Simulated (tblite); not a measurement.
Compound: C3H8BSSi (doublet state).
SMILES with atom numbers: `[SiH3:1][S:2][BH:3][C@H:4]1[CH:5][CH2:6]1` (hydrogens: H7, H8, H9 on Si1; H10 on B3; H11 on C4; H12 on C5; H13, H14 on C6)

Computed with GFN2-xTB (tblite), gas phase: L-BFGS steps from a force-field or distance-geometry start until the largest atomic force falls under 0.01 eV/Å.

Step 32: E = -452.5449 eV
```
atom  x, y, z in Å  |  force x, y, z in eV/Å
Si1     3.2422    0.0941   -0.0269    0.036   0.027   0.132
S2      1.3976    0.1574   -1.1585    0.099   0.046   0.165
B3      0.1552   -0.0642    0.0949   -0.112   0.079  -0.025
C4     -1.3093    0.3017   -0.2860   -0.091   0.026  -0.102
C5     -2.2601   -0.7894   -0.5962    0.012   0.009  -0.025
C6     -2.5428    0.0263    0.5768   -0.096  -0.148  -0.057
H7      2.9614   -0.5625    1.2525    0.081   0.068  -0.150
H8      4.2355   -0.6226   -0.8120   -0.088  -0.027  -0.052
H9      3.6210    1.4953    0.1534   -0.020  -0.077   0.022
H10     0.4660   -0.4923    1.1374   -0.077  -0.041   0.045
H11    -1.3961    1.1604   -0.9586    0.035  -0.047  -0.019
H12    -2.7750   -1.0137   -1.5086   -0.038   0.018   0.158
H13    -2.4131   -0.4085    1.5617    0.158   0.031  -0.074
H14    -3.3833    0.7176    0.5480    0.100   0.036  -0.017
```

Step 33: E = -452.5509 eV
```
atom  x, y, z in Å  |  force x, y, z in eV/Å
Si1     3.2470    0.0948   -0.0250    0.015   0.022   0.112
S2      1.3979    0.1682   -1.1507    0.129   0.063   0.151
B3      0.1544   -0.0532    0.1001   -0.119   0.009  -0.048
C4     -1.3106    0.3000   -0.2936   -0.089   0.009  -0.119
C5     -2.2621   -0.7973   -0.5959    0.043   0.097  -0.021
C6     -2.5370    0.0267    0.5744   -0.161  -0.202  -0.044
H7      2.9573   -0.5685    1.2481    0.092   0.067  -0.130
H8      4.2372   -0.6241   -0.8131   -0.097  -0.018  -0.046
H9      3.6296    1.4946    0.1591   -0.017  -0.083   0.025
H10     0.4615   -0.4940    1.1404   -0.093   0.001   0.014
H11    -1.4031    1.1568   -0.9685    0.052  -0.073  -0.023
H12    -2.7912   -1.0128   -1.5045    0.007   0.024   0.191
H13    -2.3995   -0.4024    1.5597    0.160   0.017  -0.041
H14    -3.3820    0.7107    0.5474    0.077   0.066  -0.019
```

Question: Estimate the geometry and energy of step 34. (The exact step hangs on the optimiser's Hessian estimate; all steps are aligned on step 33, rigid shifts and turns removed.)

Answer: E = -452.5614 eV, largest force 0.279 eV/Å
```
atom  x, y, z in Å  |  force x, y, z in eV/Å
Si1     3.2561    0.0962   -0.0181   -0.022   0.021   0.013
S2      1.4005    0.1963   -1.1351    0.141   0.075   0.150
B3      0.1492   -0.0363    0.1063   -0.043  -0.109  -0.016
C4     -1.3145    0.2971   -0.3106   -0.059  -0.012  -0.103
C5     -2.2663   -0.8071   -0.5964    0.012   0.077  -0.112
C6     -2.5300    0.0242    0.5688   -0.201  -0.191   0.035
H7      2.9507   -0.5809    1.2380    0.094   0.036  -0.033
H8      4.2376   -0.6265   -0.8147   -0.103  -0.009  -0.042
H9      3.6486    1.4906    0.1717   -0.003  -0.059   0.039
H10     0.4541   -0.4945    1.1483   -0.156   0.098  -0.131
H11    -1.4130    1.1476   -0.9908    0.065  -0.067  -0.044
H12    -2.8253   -1.0152   -1.4930    0.110   0.045   0.247
H13    -2.3672   -0.3896    1.5548    0.132  -0.015   0.012
H14    -3.3812    0.6977    0.5487    0.032   0.110  -0.016
```

The energy changes by -0.0104 eV. The first-order estimate −F·Δx gives -0.0151 eV and the mean of the old and new forces, exact on a quadratic surface, -0.0104 eV. The step makes an angle of 70° with the force vector and moves no atom by more than 0.036 Å.

The cost below is that of the whole relaxation. Hardware: one thread, Intel Xeon at 2.70 GHz (x86_64), shared host with 64 logical CPUs at a one-minute load of 57. Cost: 1.9 s wall.
